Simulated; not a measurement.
All-electron atom: Og in [Rn] 5f14 6d9.5 7s2 7p6 6f0.5 (fractional occupations, a model configuration).

Method: Dirac Kohn-Sham, PBE, spin-unpolarised, spherical densities, finite nucleus; open shells fill j = l - 1/2 first; Fermi nuclear charge, rms radius 6.14 fm (estimated from 0.836 A^(1/3) + 0.57 fm); computed with a radial shooting solver on a logarithmic mesh with Libxc functionals.

Energy parts (hartree):
part                        energy
total                  -54841.7255
kinetic                 83817.7016
electron-nucleus      -156944.9792
Hartree                 19070.8288
exchange-correlation     -785.2768

Orbitals (lengths in bohr, moments of r in powers of bohr):
| orbital | occ. | eigenvalue (hartree) | <r^4> | <r^2> |
|---|---|---|---|---|
| 1s1/2 | 2 | -8142.147 | 4.395e-08 | 0.0001158 |
| 2s1/2 | 2 | -1700.691 | 5.037e-06 | 0.001625 |
| 2p1/2 | 2 | -1668.253 | 2.486e-06 | 0.001007 |
| 2p3/2 | 4 | -1125.297 | 9.223e-06 | 0.002154 |
| 3s1/2 | 2 | -462.0005 | 0.0001849 | 0.01091 |
| 3p1/2 | 2 | -443.8837 | 0.0001448 | 0.009370 |
| 3p3/2 | 4 | -311.3605 | 0.0003707 | 0.01536 |
| 3d3/2 | 4 | -280.7629 | 0.0002201 | 0.01116 |
| 3d5/2 | 6 | -259.8276 | 0.0002754 | 0.01265 |
| 4s1/2 | 2 | -136.1386 | 0.003454 | 0.04907 |
| 4p1/2 | 2 | -126.7368 | 0.003246 | 0.04700 |
| 4p3/2 | 4 | -88.30052 | 0.007202 | 0.07065 |
| 4d3/2 | 4 | -73.22440 | 0.006680 | 0.06639 |
| 4d5/2 | 6 | -67.42433 | 0.007999 | 0.07288 |
| 4f5/2 | 6 | -47.73229 | 0.006262 | 0.06123 |
| 4f7/2 | 8 | -45.99658 | 0.006805 | 0.06403 |
| 5s1/2 | 2 | -37.75982 | 0.04806 | 0.1863 |
| 5p1/2 | 2 | -33.35437 | 0.05089 | 0.1904 |
| 5p3/2 | 4 | -21.91676 | 0.1100 | 0.2804 |
| 5d3/2 | 4 | -15.38380 | 0.1378 | 0.3086 |
| 5d5/2 | 6 | -13.83606 | 0.1654 | 0.3381 |
| 6s1/2 | 2 | -8.23349 | 0.7200 | 0.7222 |
| 6p1/2 | 2 | -6.49842 | 0.8882 | 0.7960 |
| 5f5/2 | 6 | -5.99344 | 0.2843 | 0.4232 |
| 5f7/2 | 8 | -5.63344 | 0.3118 | 0.4430 |
| 6p3/2 | 4 | -3.75601 | 2.165 | 1.237 |
| 6d3/2 | 4 | -1.63561 | 4.785 | 1.777 |
| 6d5/2 | 5.5 | -1.37596 | 6.183 | 2.010 |
| 7s1/2 | 2 | -1.15909 | 18.34 | 3.561 |
| 7p1/2 | 2 | -0.69280 | 33.42 | 4.699 |
| 7p3/2 | 4 | -0.32631 | 125.6 | 8.933 |
| 6f5/2 | 0.5 | -0.01040 | 743200 | 770.1 |

The highest occupied level is 6f5/2 at -0.283 eV. Summed over all electrons, <r^2> = 477.0 bohr^2, which gives a Langevin (diamagnetic) susceptibility term of -378 x 10^-6 cm^3/mol.

Empty levels of this run are not shown, since the potential may be unsettled where no density lies.

The calculation behind this took 0.82 s (wall time) on one thread (processor not recorded).
